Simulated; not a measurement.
No IV, 99 electrons, occupied as [Rn] 5f12.75 7p0.25 (fractional occupations, a model configuration).

All-electron calculation, scalar-relativistic Kohn-Sham, SOGGA, spin-polarised, spherical densities, point nucleus; open shells are filled with parallel spins first (spin-orbit coupling, left out, can overturn this in heavy ions). Program: a radial shooting solver on a logarithmic mesh with Libxc functionals.

Energy parts (hartree):
| part | energy |
|---|---|
| total | -36581.2975 |
| kinetic | 45527.4406 |
| electron-nucleus | -94832.9642 |
| Hartree | 13286.1845 |
| exchange-correlation | -561.9584 |

Orbitals (lengths in bohr, moments of r in powers of bohr):
| orbital | occ. | eigenvalue (hartree) | <r^2> |
|---|---|---|---|
| 1s up | 1 | -5529.370 | 0.0001915 |
| 1s down | 1 | -5529.370 | 0.0001915 |
| 2s up | 1 | -1078.232 | 0.002824 |
| 2s down | 1 | -1078.232 | 0.002824 |
| 2p up | 3 | -855.6902 | 0.002707 |
| 2p down | 3 | -855.6897 | 0.002707 |
| 3s up | 1 | -281.6496 | 0.01818 |
| 3s down | 1 | -281.6422 | 0.01818 |
| 3p up | 3 | -221.3854 | 0.02052 |
| 3p down | 3 | -221.3775 | 0.02052 |
| 3d up | 5 | -177.9139 | 0.01727 |
| 3d down | 5 | -177.9075 | 0.01727 |
| 4s up | 1 | -76.68649 | 0.08216 |
| 4s down | 1 | -76.68146 | 0.08216 |
| 4p up | 3 | -57.12754 | 0.09946 |
| 4p down | 3 | -57.12320 | 0.09945 |
| 4d up | 5 | -40.56345 | 0.1074 |
| 4d down | 5 | -40.55858 | 0.1074 |
| 4f up | 7 | -24.02546 | 0.1006 |
| 4f down | 7 | -24.01814 | 0.1006 |
| 5s up | 1 | -18.69475 | 0.3314 |
| 5s down | 1 | -18.67327 | 0.3312 |
| 5p up | 3 | -12.38696 | 0.4326 |
| 5p down | 3 | -12.36027 | 0.4323 |
| 5d up | 5 | -6.65442 | 0.5796 |
| 5d down | 5 | -6.62452 | 0.5794 |
| 6s up | 1 | -3.55688 | 1.570 |
| 6s down | 1 | -3.53208 | 1.575 |
| 6p up | 3 | -2.07714 | 2.502 |
| 6p down | 3 | -2.05916 | 2.512 |
| 5f up | 7 | -1.44006 | 1.197 |
| 5f down | 5.75 | -1.41149 | 1.206 |
| 7s up | 0 | -0.95629 | 8.921 |
| 7s down | 0 | -0.94005 | 8.762 |
| 6d up | 0 | -0.91057 | 5.678 |
| 6d down | 0 | -0.89708 | 5.617 |
| 7p up | 0.25 | -0.66811 | 14.83 |

The highest occupied level is 7p up at -18.180 eV. The configuration is held as typed, so some empty levels lie below it. Summed over all electrons, <r^2> = 49.86 bohr^2, which gives a Langevin (diamagnetic) susceptibility term of -39.5 x 10^-6 cm^3/mol. Spin moment in Bohr magnetons: 1.5.

Cost: the run behind this needed 0.55 s on one thread (processor not recorded).
